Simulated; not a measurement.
The cobalt ion Co+, configuration [Ne] 3s2 3p4 3d8 4d2 (not the ground configuration). Calculated with a radial shooting solver on a logarithmic mesh with Libxc functionals: scalar-relativistic Kohn-Sham, exchange-only LDA, spin-unpolarised, spherical densities, point nucleus.

Normalised radial functions P(r) = r R(r), r in bohr:

r,2p,3s,4s
0.00379,0.0090,0.1169,0.0394
0.005054,0.0155,0.1496,0.0504
0.006741,0.0264,0.1891,0.0637
0.008991,0.0449,0.2350,0.0791
0.0119,0.0748,0.2838,0.0955
0.01587,0.1248,0.3336,0.1123
0.02116,0.2053,0.3737,0.1257
0.02823,0.3304,0.3894,0.1309
0.03735,0.5105,0.3613,0.1213
0.04981,0.7694,0.2645,0.0883
0.06644,1.1036,0.0812,0.0262
0.08861,1.4839,-0.1817,-0.0626
0.1172,1.8270,-0.4619,-0.1566
0.1564,2.0366,-0.6622,-0.2213
0.2086,1.9806,-0.6229,-0.2015
0.2782,1.6186,-0.2450,-0.0639
0.3681,1.0757,0.3773,0.1512
0.4909,0.5348,1.0013,0.3382
0.6547,0.1853,1.2746,0.3396
0.8733,0.0405,1.0877,0.0915
1.155,0.0052,0.6645,-0.2951
1.541,0.0003,0.2762,-0.6385
2.055,0.0000,0.0734,-0.7459
2.741,0.0000,0.0111,-0.5941
3.627,0.0000,0.0009,-0.3344
4.838,0.0000,0.0000,-0.1211
6.453,0.0000,0.0000,-0.0256
8.606,0.0000,0.0000,-0.0027
11.39,0.0000,0.0000,-0.0001
15.19,0.0000,0.0000,0.0000

2p: eigenvalue -797.04 eV, 0 radial nodes, <r> = 0.225 bohr, 90 % of the charge inside 0.368 bohr. 3s: eigenvalue -126.76 eV, 2 radial nodes at r = 0.0732, 0.313 bohr, <r> = 0.768 bohr, 90 % of the charge inside 1.15 bohr. 4s (empty): eigenvalue -19.524 eV, 3 radial nodes at r = 0.0729, 0.304, 0.938 bohr, <r> = 2.29 bohr, 90 % of the charge inside 3.39 bohr.

Timing: the calculation behind this needed 0.08 s of wall time on one thread (processor not recorded).
